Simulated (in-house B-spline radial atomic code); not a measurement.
**At LXXI (At70+): [Ne] 3s1 3p4 (with a hole in an inner shell)**

Computed with an all-electron radial atomic-structure program (B-spline basis): Dirac-Hartree-Fock, average of configuration, Fermi nucleus of rms radius 5.53912 fm.

Effective charges: Z_r = [3n² - l(l+1)]/(2<r>) from the radius, Z_e = n√(-2ε) from the energy, and Slater's rules. Values are occupation-weighted means over j. An effective charge above Z reflects the relativistic contraction of the inner shells.

| shell | electrons | ε (eV) | <r> (bohr) | Z_r | Z_e | Slater |
| --- | --- | --- | --- | --- | --- | --- |
| 1s | 2 | -102580 | 0.01528 | 98.16 | 86.83 | 84.70 |
| 2s | 2 | -23539 | 0.06287 | 95.43 | 83.19 | 80.85 |
| 2p | 6 | -21126 | 0.05737 | 87.16 | 78.81 | 80.85 |
| 3s | 1 | -9442.6 | 0.1538 | 87.75 | 79.03 | 74.80 |
| 3p | 4 | -8716.6 | 0.1529 | 81.77 | 75.93 | 74.80 |

The least bound orbital is 3p3/2 at -8480 eV, and it is also the most diffuse (<r> = 0.1573 bohr).

Spin-orbit splittings of the orbital energies (j = l + 1/2 above j = l - 1/2 when positive): 2p 2664 eV, 3p 711.3 eV.

For the 1s electron the small component carries 10.6 % of the norm, the zero-frequency Breit interaction raises the level by 377.4 eV, self-energy by 256 eV, and vacuum polarisation lowers it by 57.21 eV.

Timing: the calculation behind this took 0.21 s (wall time) on one thread (processor not recorded).
